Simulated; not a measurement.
Problem. Name a neutral molecule of C, N, Si and H with HOMO energy (B3LYP/def2-TZVPP) between -6.55 and -6.25 eV and HOMO energy (PBE0/def2-TZVPP) between -6.60 and -6.30 eV (PBE0-D4/def2-TZVP geometry).

Solution. `N[SiH]1NC[SiH2]1` (-6.37 eV, -6.58 eV); `C#CN[SiH3]` (-6.31 eV, -6.54 eV); `CC1=N[SiH2]1` (-6.31 eV, -6.51 eV); `C1NC[SiH2]1` (-6.31 eV, -6.54 eV); `C[SiH]1CN1` (-6.29 eV, -6.52 eV); `C=C[SiH]1CN1` (-6.33 eV, -6.56 eV). Other molecules can fit too; these were computed, each in one conformer that needn't be the lowest.

B3LYP here is the variant with VWN-RPA as its local correlation; programs differ in this.

Wall times of runs on species here: PBE0-D4/def2-TZVP vibrational analysis (4 runs), 92 s to 3.2 min each. They ran on 2 threads of various AMD EPYC and Arm Neoverse processors. Shared hosts; development build.
